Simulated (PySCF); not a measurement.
Positional isomers: pyridine hydroxy+boryl. Isolated molecules, 0 K electronic values unless said otherwise. One relaxed conformer stands for each flexible species; it need not be the lowest. Strings in code marks are SMILES.

The HOMO–LUMO gap from two functionals at the same geometries (B3LYP-D3(BJ)/def2-SVP), both in PySCF: PBE-D3(BJ)/def2-TZVP and TPSSh-D3(BJ)/def2-TZVP. 

| species | PBE-D3(BJ)/def2-TZVP (eV) |
|---|---|
| `Bc1cc(O)ccn1` | 2.65 |
| `c1cc(cnc1B)O` | 2.96 |
| `Bc1cccc(O)n1` | 2.98 |
| `Bc1cccnc1O` | 3.17 |
| `Bc1cnccc1O` | 2.99 |
| `Bc1ncccc1O` | 2.67 |

Question: What does TPSSh-D3(BJ)/def2-TZVP give for each?

Answer: 
- `Bc1cc(O)ccn1`: 3.89
- `c1cc(cnc1B)O`: 4.18
- `Bc1cccc(O)n1`: 3.86
- `Bc1cccnc1O`: 4.06
- `Bc1cnccc1O`: 4.23
- `Bc1ncccc1O`: 3.91
Over these rows, drawn at random from the members with no instability flagged (it was tested for open shells, ions and some series alone), PBE minus TPSSh-D3(BJ): mean -1.12 eV, from -1.24 eV to -0.88 eV.
